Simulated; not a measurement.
Here is a job for the program.
Input:
```yaml
crystal:
  periodic: [false, false, false]
  atoms:
    - {symbol: Cl, position_ang: [-0.00000000, -0.00000000, -2.27968828]}
    - {symbol: I, position_ang: [0.00000000, 0.00000000, 4.34431163]}
basis:
  gaussian:
    orbitals: def2-SVP
hamiltonian:
  xc: hf
total_charge: -1
magnetization: {spin_polarized: true, initial_magnetization: 1}
```

Task: What does this run give for the number of basis functions, total energy, <S^2>?

Result: 
```json
{
  "number_of_basis_functions": "44",
  "total_energy": "-756.044943 Ha",
  "<S^2>": "0.755"
}
```

The bond of this ICl anion is stretched to 2.2 times its relaxed length, so the energy is that of a nearly dissociated anion, not of the equilibrium structure.
